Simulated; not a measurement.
All-electron atom: Ru2+ in [Kr] 4d6 (the NIST ground configuration). All-electron calculation, Dirac Kohn-Sham, LDA (Slater exchange, Perdew-Wang correlation), spin-unpolarised, spherical densities, point nucleus; open shells are shared between the two j in proportion to 2j + 1. Program: a radial shooting solver on a logarithmic mesh with Libxc functionals.

Unscreened Slater integrals over Kohn-Sham orbitals (cm^-1). Large and small components are both included. Empty in this configuration: 5s1/2.

integral,value
"F0(4d5/2,4d5/2)",129850
"F2(4d5/2,4d5/2)",64407
"F4(4d5/2,4d5/2)",41893
"F0(4d5/2,4d3/2)",130520
"F2(4d5/2,4d3/2)",64740
"G2(4d5/2,4d3/2)",64715
"G4(4d5/2,4d3/2)",42099
"F0(4d5/2,4p3/2)",147670
"F2(4d5/2,4p3/2)",71650
"G1(4d5/2,4p3/2)",89434
"G3(4d5/2,4p3/2)",54383
"F0(4d5/2,4p1/2)",149060
"G3(4d5/2,4p1/2)",53739
"F0(4d5/2,5s1/2)",86677
"G2(4d5/2,5s1/2)",17419
"F0(4d3/2,4d3/2)",131210
"F2(4d3/2,4d3/2)",65087
"F0(4d3/2,4p3/2)",148670
"F2(4d3/2,4p3/2)",72401
"G1(4d3/2,4p3/2)",90628
"G3(4d3/2,4p3/2)",55128
"F0(4d3/2,4p1/2)",150090
"G1(4d3/2,4p1/2)",89743
"F0(4d3/2,5s1/2)",86844
"G2(4d3/2,5s1/2)",17015
"F0(4p3/2,4p3/2)",174920
"F2(4p3/2,4p3/2)",91550
"F0(4p3/2,4p1/2)",177280
"G2(4p3/2,4p1/2)",92571
"F0(4p3/2,5s1/2)",90701
"G1(4p3/2,5s1/2)",6769.9
"F0(4p1/2,4p1/2)",179770
"F0(4p1/2,5s1/2)",90987
"G1(4p1/2,5s1/2)",6441.9
"F0(5s1/2,5s1/2)",72799

Cost: the calculation behind this took 0.13 s (wall time) on one thread of Arm Neoverse V2. The host was shared with other jobs, which can slow a run.
